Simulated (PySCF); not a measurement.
SMILES CC([SiH2]S)C (C3H10SSi) (GFN2-xTB optimised geometry):

```
15

C     -0.410    -1.152     1.193
C      0.122    -0.363     0.000
C      1.650    -0.363     0.000
Si    -0.580     1.404     0.000
S      0.200     2.381    -1.754
H     -1.497    -1.190     1.183
H     -0.095    -0.692     2.127
H     -0.032    -2.173     1.175
H     -0.210    -0.870    -0.913
H      2.035     0.110     0.902
H      2.037     0.176    -0.862
H      2.031    -1.383    -0.037
H     -0.142     2.173     1.163
H     -2.037     1.415    -0.109
H     -0.484     3.503    -1.606
```

Calculation: PBE0/def2-TZVP in PySCF.

Task: What are the frontier orbital energies and the dipole moment?

Result: HOMO-2 -8.89 eV, HOMO-1 -8.35 eV, HOMO -7.18 eV, LUMO 0.40 eV, LUMO+1 0.62 eV; dipole moment 1.32 D.

On the same geometry PBE/def2-TZVP (PySCF) gives HOMO-2 -7.64 eV, HOMO-1 -7.10 eV, HOMO -5.95 eV, LUMO -0.45 eV, LUMO+1 -0.27 eV; dipole moment 1.26 D.

Meta-Löwdin charges at PBE0/def2-TZVP: C1 -0.34, C2 -0.28, C3 -0.34, Si4 0.59, S5 -0.33, H6 0.11, H7 0.11, H8 0.12, H9 0.12, H10 0.11, H11 0.12, H12 0.11, H13 -0.10, H14 -0.10, H15 0.11.
